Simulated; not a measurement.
Consider the substitution at a C–C bond: `BNC(=C)C` + `CC(N)=S` → `CNC(C)=S` + `BNC=C`.

Isolated molecules relaxed with PBE0-D4/def2-TZVP; ΔE leaves out vibrations. CCSD(T)/CBS is the MP2 limit (def2-TZVPP, def2-QZVPP) plus CCSD(T) − MP2 in def2-TZVPP, frozen cores. DFT in def2-TZVPP. B3LYP here is the variant with VWN-RPA as its local correlation; programs differ in this. One conformer a species, not always the lowest.

Question: Is it downhill or uphill in electronic energy at CCSD(T)/CBS, and by how much? (An estimate is asked.)

Answer: the program gave: Uphill: ΔE = +0.42 eV.

Question: What do these levels give: r2SCAN, B3LYP, SCS-MP2/def2-QZVPP, HF/CBS(def2), MP2/CBS(def2), CCSD/CBS(def2)? (Best estimate.)

Answer: The calculation gave: r2SCAN 0.42, B3LYP 0.36, SCS-MP2/def2-QZVPP 0.40, HF/CBS(def2) 0.36, MP2/CBS(def2) 0.44, CCSD/CBS(def2) 0.42 eV.

Largest T1 diagnostic among the species: 0.016.

In def2-TZVPP, CCSD(T) changes the Hartree–Fock value by +0.04 eV (the triples alone add +0.00 eV) and MP2 changes it by +0.07 eV.

Wall-clock times of runs on species here (9 to 13 atoms): PBE0-D4/def2-TZVPP single point (4 runs), 1.3 to 3.3 s each; CCSD(T)/def2-TZVPP single point (4 runs), 26 s to 3.3 min each. They ran on 2 to 4 threads of various AMD EPYC and Arm Neoverse processors. The hosts were shared, and the program was a development build.
